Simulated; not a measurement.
The gradient vanishes at this geometry of Ge2H5O (charge -1).

```xyz
8

Ge    -1.0320     0.9546     0.5225
Ge     1.1787    -0.2294     0.1205
O     -2.1610    -0.2570    -0.3901
H     -0.7616     1.8851    -0.7607
H      1.4158    -1.4979     1.0167
H      2.4359     0.6386     0.4919
H      1.5738    -0.7797    -1.2968
H     -2.6496    -0.7143     0.2960
```
Charge -1, spin multiplicity 1.

Task: A frequency calculation with PBE0/def2-TZVPD, restricted follows. What does it show?

Result: Minimum. Harmonic wavenumbers (cm⁻¹): 95, 115, 187, 228, 332, 372, 538, 615, 686, 803, 881, 892, 926, 1807, 1966, 1971, 1976, 3903. Another start of this set ends 3.55 kcal/mol lower at this level ([OH][GeH2][GeH2-]; C1).
